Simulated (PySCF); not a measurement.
**Nonlinear optical response: SMILES n1c(/C=C/F)ncnc1, C5H4FN3**

Cartesian coordinates in Å; atom numbers follow the order of the lines, from 1:
```xyz
13

F     3.709   -0.423   -0.275
C     2.389   -0.447   -0.437
C     1.567    0.169    0.404
C     0.129    0.140    0.221
N    -0.382   -0.523   -0.821
C    -1.695   -0.500   -0.914
N    -2.517    0.113   -0.076
C    -1.915    0.741    0.921
N    -0.613    0.789    1.119
H     2.078   -1.008   -1.307
H     1.930    0.717    1.260
H    -2.141   -1.028   -1.748
H    -2.544    1.259    1.635
```

Computed with quadratic response CAM-B3LYP/aug-cc-pVDZ first hyperpolarisability, Taylor convention, gas phase in PySCF 2.14.0. Geometry: GFN2-xTB.

Question: What is the first hyperpolarisability, and how does it disperse?

Answer: In au, Taylor convention; the vector part is βᵢ = ⅓ Σⱼ (βᵢⱼⱼ + βⱼᵢⱼ + βⱼⱼᵢ); β∥ is 3/5 of the vector part along the dipole, the dipole points from − to +:
```tsv
process	λ (nm)	β vector norm	β∥	β HRS	depolarisation ratio
static β(0;0,0)	∞	591.8	-97.4	249.8	4.70
second harmonic β(−2ω;ω,ω)	1064	752.4	-123.8	318.0	4.69
Pockels β(−ω;ω,0)	1064	638.1	-105.0	–	–
```

Question: Which lowest excitations, dipole and polarisabilities go with it?

Answer: S1 4.50 eV (f = 0.000); S2 4.73 eV (f = 0.004); S3 4.90 eV (f = 0.006); dipole 0.52 D; isotropic α 80.7 au static, 81.8 au at 1064 nm, 85.8 au at 532 nm.

Timing: the PySCF run behind this (13 atoms in its input) needed 53 s of wall time on one thread of Arm Neoverse V2, with a peak memory of 0.98 GiB. The host was shared with other jobs.
